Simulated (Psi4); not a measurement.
CH, charge +1, singlet, geometry from GFN2-xTB (a state made from the parent by changing its charge); PBE0/def2-TZVP (Psi4).

Input for Psi4:
```
memory 2 GB

molecule mol {
1 1
C    -0.000000   -0.000000   -0.171462
H     0.000000    0.000000    1.028772
}

set {
  basis def2-tzvp
  reference rks
  scf_type pk
  puream true
  d_convergence 1e-8
  dft_radial_points 99
  dft_spherical_points 590
}

energy('pbe0')
print_variables()
```

What the program printed (banner, timings and long lists left out):

```
   => Loading Basis Set <=

    Name: DEF2-TZVP
    Role: ORBITAL
    Keyword: BASIS

         ---------------------------------------------------------
                                   SCF
               by Justin Turney, Rob Parrish, Andy Simmonett
                          and Daniel G. A. Smith
                              RKS Reference
         ---------------------------------------------------------

  ==> Geometry <==

    Molecular point group: c2v
    Full point group: C_inf_v

    Geometry (in Angstrom), charge = 1, multiplicity = 1:

       Center              X                  Y                   Z               Mass
    ------------   -----------------  -----------------  -----------------  -----------------
         C            0.000000000000     0.000000000000    -0.092992169462    12.000000000000
         H            0.000000000000     0.000000000000     1.107241830538     1.007825032230

  Running in c2v symmetry.

  Rotational constants: A = ************  B =     12.58644  C =     12.58644 [cm^-1]
  Rotational constants: A = ************  B = 377332.00942  C = 377332.00942 [MHz]
  Nuclear repulsion =    2.645370206159799

  Charge       = 1
  Multiplicity = 1
  Electrons    = 6
  Nalpha       = 3
  Nbeta        = 3

  ==> Algorithm <==

  SCF Algorithm Type is PK.
  DIIS enabled.
  MOM disabled.
  Fractional occupation disabled.
  Guess Type is SAD.
  Energy threshold   = 1.00e-06
  Density threshold  = 1.00e-08
  Integral threshold = 1.00e-12

  ==> Primary Basis <==

  Basis Set: DEF2-TZVP
    Blend: DEF2-TZVP
    Number of shells: 15
    Number of basis functions: 37
    Number of Cartesian functions: 42
    Spherical Harmonics?: true
    Max angular momentum: 3

  ==> DFT Potential <==

   => LibXC <=

    Version 7.1.2
    S. Lehtola, C. Steigemann, M. J. T. Oliveira, and M. A. L. Marques,  SoftwareX 7, 1–5 (2018) (10.1016/j.softx.2017.11.002)

   => Composite Functional: PBE0 <=

    PBE0 Hyb-GGA Exchange-Correlation Functional

    C. Adamo and V. Barone,  J. Chem. Phys. 110, 6158 (1999) (10.1063/1.478522)
    M. Ernzerhof and G. E. Scuseria,  J. Chem. Phys. 110, 5029 (1999) (10.1063/1.478401)

    Deriv               =              1
    GGA                 =           TRUE
    Meta                =          FALSE

    Exchange Hybrid     =           TRUE
    MP2 Hybrid          =          FALSE

   => Exchange Functionals <=

    0.7500   Perdew, Burke & Ernzerhof

   => Exact (HF) Exchange <=

    0.2500               HF
[...]
   @RKS iter   3:   -38.03270862368075   -2.50947e-03   3.27577e-04 DIIS/ADIIS
   @RKS iter   4:   -38.03273989809497   -3.12744e-05   4.38957e-05 DIIS
   @RKS iter   5:   -38.03274050037404   -6.02279e-07   2.18642e-06 DIIS
   @RKS iter   6:   -38.03274050194153   -1.56749e-09   4.23829e-08 DIIS
   @RKS iter   7:   -38.03274050194226   -7.31859e-13   2.71035e-09 DIIS
  Energy and wave function converged.

  ==> Post-Iterations <==

   Electrons on quadrature grid:
      Ntotal   =    6.0000000002 ; deviation = 1.888e-10

    Orbital Energies [Eh]
    ---------------------

    Doubly Occupied:

[...]
    Virtual:

[...]
      18A1    20.853346

    Final Occupation by Irrep:
             A1    A2    B1    B2
    DOCC [     3,    0,    0,    0 ]
    NA   [     3,    0,    0,    0 ]
    NB   [     3,    0,    0,    0 ]

  @RKS Final Energy:   -38.03274050194226

   => Energetics <=

    Nuclear Repulsion Energy =              2.6453702061597988
    One-Electron Energy =                 -53.2815014901164261
    Two-Electron Energy =                  16.5443322734312872
    DFT Exchange-Correlation Energy =      -3.9409414914169072
    Empirical Dispersion Energy =           0.0000000000000000
    VV10 Nonlocal Energy =                  0.0000000000000000
    Total Energy =                        -38.0327405019422500

Computation Completed

Properties will be evaluated at   0.000000,   0.000000,   0.000000 [a0]

Properties computed using the SCF density matrix

 Multipole Moments:

 ------------------------------------------------------------------------------------
     Multipole            Electronic (a.u.)      Nuclear  (a.u.)        Total (a.u.)
 ------------------------------------------------------------------------------------

 L = 1.  Multiply by 2.5417464519 to convert [e a0] to [Debye]
 Dipole X            :          0.0000000            0.0000000            0.0000000
 Dipole Y            :          0.0000000            0.0000000            0.0000000
 Dipole Z            :         -0.3232177            1.0380054            0.7147877
 Magnitude           :                                                    0.7147877

 ------------------------------------------------------------------------------------

  Variable Map:
  ----------------------------------------------------------------------------
[...]
  Array Variable Map:
  ----------------------------------------------------------------------------
[...]
[...]
```
